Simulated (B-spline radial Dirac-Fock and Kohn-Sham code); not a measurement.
Fr⁺: non-radiative channels of the M4 vacancy

System: francium as Fr⁺, configuration [Xe] 4f14 5d10 6s2 6p6, inside a Watson sphere of charge -1 and radius 1.6 Å (a model of the Madelung potential; inside it an electron's potential energy is raised by 9.0 eV).

The run's input, task.json:

```json
{"items": [{
  "Z": 87,
  "q": 1,
  "cfg": [[1, 0, 2], [2, 0, 2], [2, 1, 6], [3, 0, 2], [3, 1, 6], [3, 2, 10], [4, 0, 2], [4, 1, 6], [4, 2, 10], [4, 3, 14], [5, 0, 2], [5, 1, 6], [5, 2, 10], [6, 0, 2], [6, 1, 6]],
  "A": 223,
  "rrms": 5.6951,
  "watson": [-1, 1.6],
  "do": ["binding", "quiet", "decay"],
  "holes": ["K", "L1", "L2", "L3", "M1", "M2", "M3", "M4", "M5", "N1", "N2", "N3", "N4", "N5", "N6", "N7"]
}]}
```

Launch: `python xray_run.py task.json out`

The computed values come from a radial finite-basis atomic code: independent-particle rates on relativistic LDA orbitals of the hole state (multipoles up to L = 3, Coulomb Auger matrix elements, transition energies from Dirac-Fock). Kinetic energies are configuration averages from the vacuum level; the two-hole energies are estimated from single-hole states.

```tsv
transition	kinetic energy (eV)	width (meV)	share (%)
M4-M5O4	50.97	157	5.1
M4-M5O5	56.57	23.1	0.8
M4-N1N4	1333.4	96.4	3.1
M4-N2N4	1484.7	86.6	2.8
M4-N3N4	1649.3	170	5.5
M4-N1N6	1676.9	50.3	1.6
M4-N2N6	1825.6	35.0	1.1
M4-N4N4	1887.3	157	5.1
M4-N4N5	1918.1	310	10.1
M4-N3O4	2206.8	19.2	0.6
M4-N4N6	2234.4	188	6.1
M4-N4N7	2238.7	223	7.3
M4-N5N6	2263.0	218	7.1
M4-N4O1	2264.5	20.5	0.7
M4-N4O2	2321.7	18.9	0.6
M4-N4O3	2358.6	35.6	1.2
M4-N4O4	2445.3	43.5	1.4
M4-N4O5	2450.2	49.4	1.6
M4-N5O4	2476.1	35.1	1.1
M4-N6N6	2576.6	213	6.9
M4-N6N7	2583.1	612	20.0
M4-N6O4	2789.7	23.2	0.8
M4-N6O5	2794.9	33.2	1.1
M4-N7O4	2796.9	23.1	0.8
```

The listed channels hold 93 % of the non-radiative rate. Summed by principal shells, of 3.07 eV in all: MNN 80.9 %, MNO 11.8 %, MMO 5.9 %, MOO 0.6 %, MNP 0.6 %, MMP 0.3 %.
